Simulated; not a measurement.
Reactions of AlBH6N2, SMILES `N[B](N)[AlH2]`.

Calculated with an electronic-structure code (gas phase, PBE0-D4/def2-TZVP geometries, no zero-point term in ΔE). CCSD(T)/CBS adds triple-zeta CCSD(T) − MP2 to the extrapolated MP2 energy (def2 sets, frozen cores). This one scheme is used for every species, atoms too. DFT in def2-TZVPP. No spin–orbit coupling; open shells (•) take unrestricted orbitals. Spin–orbit coupling would lower the free atoms: a little for Al, B. For Br, Se outer-core shells are correlated without core-valence functions, so the limit isn't a true one: a few kJ/mol of doubt a bond, and 10 to 20 or more in all where bonds break to atoms. Scalar relativity is left out up to krypton. One conformer a species, not always the lowest.

| reaction | r2SCAN-D4 (kJ/mol) |
| --- | --- |
| `N[B](N)[AlH2]` + `N=C[SeH]` → `[AlH2]/[N]=C\[SeH]` + `NBN` | -142 |
| `N[B](N)[AlH2]` + `[SiH3]O[SiH3]` → `[AlH2][SiH2]O[SiH3]` + `NBN` | -28 |
| `N[B](N)[AlH2]` + HBr → `NB(N)Br` + `[AlH3]` | -111 |
| `N[B](N)[AlH2]` + H–F → `[F][AlH2]` + `NBN` | -228 |
| `N[B](N)[AlH2]` → Al• + B• + 6 H• + 2 N• | 3343 |
| `N[B](N)[AlH2]` + CH₃OH → `COB(N)N` + `[AlH3]` | -134 |
| `N[B](N)[AlH2]` + `O[SiH2]O` → `O[SiH](O)[AlH2]` + `NBN` | -13 |
| `N[B](N)[AlH2]` + H₂O → `NB(N)O` + `[AlH3]` | -129 |
| `N[B](N)[AlH2]` + H₂S → `NB(N)S` + `[AlH3]` | -82 |
| `N[B](N)[AlH2]` + `C[SiH3]` → `C[SiH2][B](N)[AlH2]` + NH₃ | 106 |

(1) Give the CCSD(T)/CBS values in the same order. (Best estimate.)

Largest T1 diagnostic: 0.018, for Al•.

Answers

(1) The program gave: -134, -25, -112, -224, 3339, -133, -9, -126, -81, 102 kJ/mol.

Wall times of runs on species here (2 to 14 atoms): PBE0-D4/def2-TZVPP single point (22 runs), 0.15 to 4.7 s each; PBE0-D4/def2-TZVP vibrational analysis (20 runs), 0.8 s to 3.2 min each. They ran on 2 to 4 threads of various AMD EPYC and Arm Neoverse processors (where recorded). Some hosts were shared, so the times are rough. The program was a development build.
